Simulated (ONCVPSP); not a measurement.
## PBE ONCV dataset for caesium, scalar-relativistic all-electron reference.

ONCVPSP 4.0.1 input, shortened (lines: element, Z, core and valence counts, functional; n l f; lmax; l rc ep ncon nbas qcut; lloc lpopt rc5 dvloc0; l nproj debl; icmod fcfact rcfact), PBE, scalar-relativistic:

```
  Cs 55.00    9    2        4      upf
    1    0    2.00
    2    0    2.00
    2    1    6.00
    3    0    2.00
    3    1    6.00
    3    2   10.00
    4    0    2.00
    4    1    6.00
    4    2   10.00
    5    0    2.00
    5    1    6.00
    3
    0    1.70    0.00    3    6    4.90
    1    2.45    0.00    4    9    6.70
    2    2.50    0.45    4    8    4.00
    3    2.00    0.36    3    6    6.50
    4    5    1.20    0.00
    0    2    3.70
    1    2    4.00
    2    1    2.10
    3    2    3.50
    3    5.75    1.60
```

All-electron outer shells of the reference configuration (PBE, scalar-relativistic, ld1.x):

```
shell  level (eV)  outermost node (bohr)  outermost maximum (bohr)
   5p      -18.67                   0.89                      1.79
```

Question: Does the generator finish with these settings?

Answer: No. ONCVPSP 4.0.1 stopped with "ERROR pspot: first pseudo wave function has node, program will stop": the optimised pseudo-wave of the first projector has a node, so the radial equation cannot be inverted for a potential. It happened in the s channel.

Timing: the ONCVPSP run behind this lasted 0.17 s of wall time on one thread (processor not recorded).
